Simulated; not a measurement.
The numbers below are computed, except where a source is named.
The ruthenium ion Ru4+, configuration [Ar] 3d10 4s1.5 4p6 4d4 5s0.5 (fractional occupations, a model configuration). Code: a radial shooting solver on a logarithmic mesh with Libxc functionals. Model: scalar-relativistic Kohn-Sham, r2SCAN, spin-unpolarised, spherical densities, finite nucleus; meta-GGA in the generalised Kohn-Sham scheme; Fermi nuclear charge, rms radius 4.4809 fm.

Unscreened Slater integrals over Kohn-Sham orbitals (eV). Empty in this configuration: 5p.

\begin{tabular}{lr}
integral & value \\ \hline
F0(5s,5s) & 10.401 \\
F0(5s,4d) & 12.367 \\
G2(5s,4d) & 2.0915 \\
F0(5s,4p) & 12.802 \\
G1(5s,4p) & 1.0738 \\
F0(5s,4s) & 12.949 \\
G0(5s,4s) & 0.72569 \\
F0(5s,5p) & 9.6948 \\
G1(5s,5p) & 6.4715 \\
F0(4d,4d) & 18.317 \\
F2(4d,4d) & 9.3560 \\
F4(4d,4d) & 6.1939 \\
F0(4d,4p) & 20.075 \\
F2(4d,4p) & 10.134 \\
G1(4d,4p) & 12.776 \\
G3(4d,4p) & 7.8786 \\
F0(4d,4s) & 20.691 \\
G2(4d,4s) & 9.4745 \\
F0(4d,5p) & 11.122 \\
F2(4d,5p) & 3.7017 \\
G1(4d,5p) & 1.3896 \\
G3(4d,5p) & 1.2662 \\
F0(4p,4p) & 22.494 \\
F2(4p,4p) & 11.898 \\
F0(4p,4s) & 23.391 \\
G1(4p,4s) & 15.960 \\
F0(4p,5p) & 11.453 \\
F2(4p,5p) & 3.0895 \\
G0(4p,5p) & 0.65357 \\
G2(4p,5p) & 0.86049 \\
F0(4s,4s) & 24.425 \\
F0(4s,5p) & 11.569 \\
G1(4s,5p) & 0.92382 \\
F0(5p,5p) & 9.1512 \\
F2(5p,5p) & 5.0064 \\
\end{tabular}

Derived for the open shells (J is the average intra-shell exchange parameter used in DFT+U). 4d: Racah B = F2/49 - 5 F4/441 = 0.1207 eV, C = 35 F4/441 = 0.4916 eV, C/B = 4.07, F4/F2 = 0.662, J = (F2 + F4)/14 = 1.111 eV.

The calculation behind this took 0.1 s of wall time on one thread (processor not recorded).
